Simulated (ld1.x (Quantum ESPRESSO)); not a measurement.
Plane-wave convergence, TM potential for Tc

ld1.x (Quantum ESPRESSO) 7.5 input, shortened:

```
&input
   title='Tc', zed=43., rel=1, dft='BP', iswitch=3,
   config='[Kr] 4d5 4f-2 5s2 5p0'
 /
 &inputp
   pseudotype=2, tm=.true., lloc=3,
   nlcc=.true., rcore=2.25
 /
4
5S  1  0   2.00   0.00  2.70  2.70  0.0
5P  2  1   0.00   0.00  2.75  2.75  0.0
4D  3  2   5.00   0.00  2.20  2.20  0.0
4F  4  3  -2.00   0.05  2.70  2.70  0.0
 &test
   configts(1)='4d5 5s2 5p0'
 /
```

The pseudo-atom Hamiltonian at the reference potential is diagonalised in spherical Bessel functions j_l(qr) that vanish at 20 bohr, with q² up to the cutoff. All-electron valence levels (Ry): 5s -0.3831, 5p -0.1101, 4d -0.4983.

How do the lowest levels (Ry) of each channel move with the cutoff, and are there ghosts?

```csv
cutoff (Ry),s #1,s #2,s #3,p #1,d #1,f #1,f #2,Σ f·Δε (mRy)
8,-1.2156,-0.3789,0.0012,-0.1100,-0.0715,0.1022,0.2312,2143.8
10,-1.7224,-0.3809,0.0012,-0.1100,-0.1472,0.1022,0.2311,1760.9
12,-2.0500,-0.3822,0.0012,-0.1100,-0.2251,0.1022,0.2311,1368.8
18,-2.3173,-0.3833,0.0011,-0.1102,-0.3827,0.1022,0.2311,578.6
21,-2.3285,-0.3833,0.0011,-0.1102,-0.4262,0.1022,0.2311,361.5
25,-2.3296,-0.3833,0.0011,-0.1102,-0.4579,0.1022,0.2311,202.6
30,-2.3300,-0.3834,0.0011,-0.1103,-0.4854,0.1022,0.2311,65.2
35,-2.3310,-0.3834,0.0011,-0.1103,-0.4956,0.1022,0.2311,14.0
45,-2.3314,-0.3834,0.0011,-0.1103,-0.4983,0.1022,0.2311,0.5
50,-2.3314,-0.3834,0.0011,-0.1103,-0.4983,0.1022,0.2311,0.4
55,-2.3314,-0.3834,0.0011,-0.1103,-0.4983,0.1022,0.2311,0.4
400,-2.3314,-0.3834,0.0011,-0.1103,-0.4984,0.1022,0.2311,0.0
```

Result: ghost state, extra bound levels that the all-electron valence spectrum of the same l lacks: s at -31.7 eV (a true bound ghost makes a file unfit for plane-wave use); 10 mRy is reached at 40 Ry and 1 mRy at 45 Ry.

Timing: the calculation behind this took 1.8 s on one thread (processor not recorded).
